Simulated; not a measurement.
Effect of the nuclear size on neutral oganesson, [Rn] 5f14 6d10 7s2 7p6. All-electron calculation, Dirac Kohn-Sham, BLYP, spin-unpolarised, spherical densities, finite nucleus; Fermi nuclear charge, rms radius 6.14 fm. Program: a radial shooting solver on a logarithmic mesh with Libxc functionals. The rms radius is varied about that value; shifts are against it.

\begin{tabular}{lrrrrrrrrr}
rms radius (fm) & total energy shift (eV) & density at nucleus (e/bohr^3) & 1s1/2 shift (meV) & 2s1/2 shift (meV) & 6s1/2 shift (meV) & 6p1/2 shift (meV) & 7s1/2 shift (meV) & 7p1/2 shift (meV) & 7p3/2 shift (meV) \\ \hline
5.3928 & -1150 & 7.011e+07 & -394000 & -90800 & -528 & -103 & -92.4 & -12.5 & 3.51 \\
5.5278 & -941 & 6.828e+07 & -322000 & -74200 & -431 & -83.9 & -75.5 & -10.2 & 2.87 \\
6.1352 & 0 & 6.104e+07 & 0.000 & 0.000 & 0.000 & 0.000 & 0.000 & 0.000 & 0.000 \\
6.3867 & 388 & 5.846e+07 & 133000 & 30500 & 177 & 34.7 & 31.0 & 4.22 & -1.19 \\
7.577 & 2210 & 4.864e+07 & 758000 & 174000 & 1010 & 199 & 176 & 24.2 & -6.79 \\
\end{tabular}

Slopes of the eigenvalues against <r^2> in GHz/fm^2, as finite differences over the two radii next to the reference (eigenvalue slopes, not the field-shift constants of lines): 1s1/2 1.08e+07, 2s1/2 2480000, 6s1/2 14400, 6p1/2 2800, 7s1/2 2520, 7p1/2 341, 7p3/2 -95.8.

Run times: 5 timed runs behind this took 0.21 to 0.22 s of wall time each (median 0.22 s), on one thread (processor not recorded).
